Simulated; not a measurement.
C, configuration [He] 2s2 2p2. Calculated with a radial shooting solver on a logarithmic mesh with Libxc functionals: Dirac Kohn-Sham, BP86, spin-unpolarised, spherical densities, finite nucleus; open shells are shared between the two j in proportion to 2j + 1; Fermi nuclear charge, rms radius 2.4702 fm.

Unscreened Slater integrals over Kohn-Sham orbitals (cm^-1). Large and small components are both included.

\begin{tabular}{lr}
integral & value \\ \hline
F0(2p3/2,2p3/2) & 113940 \\
F2(2p3/2,2p3/2) & 50467 \\
F0(2p3/2,2p1/2) & 113980 \\
G2(2p3/2,2p1/2) & 50479 \\
F0(2p3/2,2s1/2) & 119960 \\
G1(2p3/2,2s1/2) & 73129 \\
F0(2p3/2,1s1/2) & 166850 \\
G1(2p3/2,1s1/2) & 14656 \\
F0(2p1/2,2p1/2) & 114020 \\
F0(2p1/2,2s1/2) & 120010 \\
G1(2p1/2,2s1/2) & 73154 \\
F0(2p1/2,1s1/2) & 166990 \\
G1(2p1/2,1s1/2) & 14681 \\
F0(2s1/2,2s1/2) & 127140 \\
F0(2s1/2,1s1/2) & 180890 \\
G0(2s1/2,1s1/2) & 12483 \\
F0(1s1/2,1s1/2) & 766100 \\
\end{tabular}

Cost: the run behind this took 0.05 s on one thread (processor not recorded).
